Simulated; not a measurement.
C28H12N4Ni⁺, that is Ni tetraethynylporphyrin with one electron fewer. Total charge 1; doublet. Geometry PBE-D4/def2-SVP, that of the neutral singlet; atoms count from 1.

```xyz
45

C     3.6688    1.8569    4.5067
C     2.9308    1.4826    3.6015
C     2.0731    1.0480    2.5475
C     2.3415    1.4647    1.2353
C     3.4560    2.3168    0.9114
C     3.4103    2.5137   -0.4402
C     2.2683    1.7790   -0.9189
N     1.6072    1.1312    0.1103
C     1.9073    1.7540   -2.2741
C     2.6984    2.4780   -3.2152
C     3.3796    3.1001   -4.0232
C     0.7907    1.0379   -2.7301
C     0.4096    1.0087   -4.1182
C    -0.7081    0.2259   -4.1944
C    -0.9903   -0.2104   -2.8516
N    -0.0696    0.2884   -1.9463
C    -2.0774   -1.0428   -2.5466
C    -2.9371   -1.4741   -3.6005
C    -3.6757   -1.8450   -4.5065
C    -2.3426   -1.4641   -1.2353
C    -3.4545   -2.3199   -0.9120
C    -3.4056   -2.5211    0.4389
C    -2.2648   -1.7848    0.9179
N    -1.6068   -1.1327   -0.1106
C    -1.9039   -1.7596    2.2731
C    -2.6924   -2.4865    3.2142
C    -3.3704   -3.1103    4.0236
C    -0.7905   -1.0389    2.7299
C    -0.4118   -1.0063    4.1186
C     0.7027   -0.2191    4.1955
C     0.9860    0.2157    2.8525
N     0.0683   -0.2873    1.9465
H     4.3193    2.1866    5.3044
H     4.1695    2.7021    1.6465
H     4.0771    3.0995   -1.0806
H     3.9798    3.6487   -4.7354
H     0.9481    1.5315   -4.9148
H    -1.3069   -0.0482   -5.0686
H    -4.3269   -2.1719   -5.3049
H    -4.1685   -2.7045   -1.6470
H    -4.0699   -3.1106    1.0787
H    -3.9681   -3.6601    4.7369
H    -0.9497   -1.5300    4.9150
H     1.2992    0.0582    5.0703
Ni   -0.0002   -0.0001    0.0000
```

Single mean-field runs in def2-SVP are fitted with def2-universal-jkfit. The charge 1 doublet is spin-contaminated (final ⟨S²⟩ up to 1.24, 0.75 for a pure state).

(1) Estimate the Mulliken populations of the heavy atoms from the PBE0/def2-SVP orbitals of the program.

(2) Where does the spin sit?

(3) And the Mayer bond orders between heavy atoms (over 0.3)?

## Answers

(1) 
```json
{"atom": "C1", "charge (e)": "-0.35", "spin (α − β)": "0.18", "d electrons": "–"}
{"atom": "C2", "charge (e)": "0.28", "spin (α − β)": "-0.11", "d electrons": "–"}
{"atom": "C3", "charge (e)": "0.03", "spin (α − β)": "0.25", "d electrons": "–"}
{"atom": "C4", "charge (e)": "0.13", "spin (α − β)": "-0.08", "d electrons": "–"}
{"atom": "C5", "charge (e)": "0.02", "spin (α − β)": "0.00", "d electrons": "–"}
{"atom": "C6", "charge (e)": "0.02", "spin (α − β)": "0.00", "d electrons": "–"}
{"atom": "C7", "charge (e)": "0.13", "spin (α − β)": "-0.08", "d electrons": "–"}
{"atom": "N8", "charge (e)": "-0.38", "spin (α − β)": "0.10", "d electrons": "–"}
{"atom": "C9", "charge (e)": "0.03", "spin (α − β)": "0.25", "d electrons": "–"}
{"atom": "C10", "charge (e)": "0.28", "spin (α − β)": "-0.11", "d electrons": "–"}
{"atom": "C11", "charge (e)": "-0.35", "spin (α − β)": "0.18", "d electrons": "–"}
{"atom": "C12", "charge (e)": "0.13", "spin (α − β)": "-0.08", "d electrons": "–"}
{"atom": "C13", "charge (e)": "0.02", "spin (α − β)": "0.00", "d electrons": "–"}
{"atom": "C14", "charge (e)": "0.02", "spin (α − β)": "0.00", "d electrons": "–"}
{"atom": "C15", "charge (e)": "0.13", "spin (α − β)": "-0.08", "d electrons": "–"}
{"atom": "N16", "charge (e)": "-0.38", "spin (α − β)": "0.08", "d electrons": "–"}
{"atom": "C17", "charge (e)": "0.03", "spin (α − β)": "0.25", "d electrons": "–"}
{"atom": "C18", "charge (e)": "0.28", "spin (α − β)": "-0.11", "d electrons": "–"}
{"atom": "C19", "charge (e)": "-0.35", "spin (α − β)": "0.18", "d electrons": "–"}
{"atom": "C20", "charge (e)": "0.13", "spin (α − β)": "-0.08", "d electrons": "–"}
{"atom": "C21", "charge (e)": "0.02", "spin (α − β)": "0.00", "d electrons": "–"}
{"atom": "C22", "charge (e)": "0.02", "spin (α − β)": "0.00", "d electrons": "–"}
{"atom": "C23", "charge (e)": "0.13", "spin (α − β)": "-0.08", "d electrons": "–"}
{"atom": "N24", "charge (e)": "-0.38", "spin (α − β)": "0.10", "d electrons": "–"}
{"atom": "C25", "charge (e)": "0.03", "spin (α − β)": "0.25", "d electrons": "–"}
{"atom": "C26", "charge (e)": "0.28", "spin (α − β)": "-0.11", "d electrons": "–"}
{"atom": "C27", "charge (e)": "-0.35", "spin (α − β)": "0.18", "d electrons": "–"}
{"atom": "C28", "charge (e)": "0.13", "spin (α − β)": "-0.08", "d electrons": "–"}
{"atom": "C29", "charge (e)": "0.02", "spin (α − β)": "0.00", "d electrons": "–"}
{"atom": "C30", "charge (e)": "0.02", "spin (α − β)": "0.00", "d electrons": "–"}
{"atom": "C31", "charge (e)": "0.13", "spin (α − β)": "-0.08", "d electrons": "–"}
{"atom": "N32", "charge (e)": "-0.38", "spin (α − β)": "0.08", "d electrons": "–"}
{"atom": "Ni45", "charge (e)": "0.74", "spin (α − β)": "0.00", "d electrons": "8.35"}
```
Mulliken values depend strongly on the basis.

(2) Summed by element: C 0.67, N 0.36, H -0.03, Ni 0.00, of 1 unpaired in all. Largest on single atoms: C17 0.25, C25 0.25, C9 0.25.

(3) N8–Ni45 0.55 (1.97 Å); N16–Ni45 0.55 (1.97 Å); N24–Ni45 0.55 (1.97 Å); N32–Ni45 0.55 (1.97 Å); C1–C2 2.41 (1.23 Å); C2–C3 1.04 (1.43 Å); C3–C4 1.26 (1.40 Å); C3–C31 1.26 (1.40 Å); C4–C5 1.20 (1.44 Å); C4–N8 1.25 (1.38 Å); C5–C6 1.51 (1.37 Å); C6–C7 1.20 (1.44 Å); C7–N8 1.25 (1.38 Å); C7–C9 1.26 (1.40 Å); C9–C10 1.04 (1.43 Å); C9–C12 1.26 (1.40 Å); C10–C11 2.41 (1.23 Å); C12–C13 1.20 (1.44 Å); C12–N16 1.25 (1.38 Å); C13–C14 1.51 (1.37 Å); C14–C15 1.20 (1.44 Å); C15–N16 1.25 (1.38 Å); C15–C17 1.26 (1.40 Å); C17–C18 1.04 (1.43 Å); C17–C20 1.26 (1.40 Å); C18–C19 2.41 (1.23 Å); C20–C21 1.20 (1.44 Å); C20–N24 1.25 (1.38 Å); C21–C22 1.51 (1.37 Å); C22–C23 1.20 (1.44 Å); C23–N24 1.25 (1.38 Å); C23–C25 1.26 (1.40 Å); C25–C26 1.04 (1.43 Å); C25–C28 1.26 (1.40 Å); C26–C27 2.41 (1.23 Å); C28–C29 1.20 (1.44 Å); C28–N32 1.25 (1.38 Å); C29–C30 1.51 (1.37 Å); C30–C31 1.20 (1.44 Å); C31–N32 1.25 (1.38 Å).
